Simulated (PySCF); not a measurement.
Molfile (atoms numbered from 1):
```
C4H7NOSi
     RDKit          3D

 14 13  0  0  0  0  0  0  0  0999 V2000
    3.0686    0.9285    0.4639 C   0  0  0  0  0  0  0  0  0  0  0  0
    2.3094    0.0265    1.0890 C   0  0  0  0  0  0  0  0  0  0  0  0
    0.9667   -0.0945    1.0067 O   0  0  0  0  0  0  0  0  0  0  0  0
   -0.0950    0.8536    0.1174 Si  0  0  0  0  0  4  0  0  0  0  0  0
   -1.7711    0.0874    0.5408 C   0  0  0  0  0  0  0  0  0  0  0  0
   -2.8660    0.7656   -0.1196 C   0  0  0  0  0  0  0  0  0  0  0  0
   -3.7153    1.3313   -0.6674 N   0  0  0  0  0  0  0  0  0  0  0  0
    4.1486    0.9206    0.6145 H   0  0  0  0  0  0  0  0  0  0  0  0
    2.6554    1.6898   -0.2044 H   0  0  0  0  0  0  0  0  0  0  0  0
    2.7421   -0.7282    1.7542 H   0  0  0  0  0  0  0  0  0  0  0  0
   -0.0382    2.2744    0.5588 H   0  0  0  0  0  0  0  0  0  0  0  0
    0.1849    0.7422   -1.3407 H   0  0  0  0  0  0  0  0  0  0  0  0
   -1.7551   -0.9757    0.2505 H   0  0  0  0  0  0  0  0  0  0  0  0
   -1.9053    0.1275    1.6340 H   0  0  0  0  0  0  0  0  0  0  0  0
  1  2  2  0
  2  3  1  0
  3  4  1  0
  4  5  1  0
  5  6  1  0
  6  7  3  0
  1  8  1  0
  1  9  1  0
  2 10  1  0
  4 11  1  0
  4 12  1  0
  5 13  1  0
  5 14  1  0
M  END
```

Geometry: PBE0-D3(BJ)/def2-SVP; GIAO shifts from PySCF 2.14.0 with density-fitted response routines, gas phase, non-relativistic, averaged over equivalent atoms.

At PBE0/pcSseg-1 (161 basis functions, 34 s wall time on 1 thread of an Arm Neoverse N1, shared host):
```
  atoms  δ (ppm)
     C2    157.3
     C6    118.8
     C1     96.1
     C5      0.2
     O3    115.6
    Si4    -18.3
     N7    305.7
    H10     6.52
H11/H12     5.04
     H9     4.43
     H8     4.40
H13/H14     1.85
```

Referencing at the same level of theory: 13C (184.41 ppm), 29Si (351.99 ppm), 1H (31.27 ppm) vs TMS; 17O (334.56 ppm) against H2O; 15N (265.67 ppm) against NH3.

Task: Estimate the result of repeating the calculation with wB97X-D/pcSseg-2.

Result: 
| atoms | δ at wB97X-D/pcSseg-2 | change |
| --- | --- | --- |
| C2 | 162.6 | +5.3 |
| C6 | 123.4 | +4.6 |
| C1 | 98.8 | +2.7 |
| C5 | 0.5 | +0.3 |
| O3 | 109.0 | -6.6 |
| Si4 | -21.2 | -2.9 |
| N7 | 299.3 | -6.4 |
| H10 | 6.69 | +0.17 |
| H11/H12 | 5.07 | +0.03 |
| H9 | 4.43 | +0.00 |
| H8 | 4.42 | +0.02 |
| H13/H14 | 1.82 | -0.03 |

δ = σ(ref) − σ, references computed at the same level: 13C (σref 184.42), 29Si (σref 340.70), 1H (σref 31.36) vs TMS; 17O (σref 326.83) vs H2O; NH3 for 15N (σref 260.06).

The largest change is at O3 (oxygen bonded to C, Si). Cost: 357 basis functions, 2.7 min wall time on 1 thread of an Arm Neoverse N1, shared host. The order of the carbon signals is the same at both levels.

Experimental scales use liquid or dissolved standards, which lie at an offset from isolated NH3 (liquid NH3: subtract about 20 ppm) and H2O (liquid H2O: subtract about 36 ppm). Unscaled 15N shifts of sp2 nitrogen come out 20 to 40 ppm too high even then.
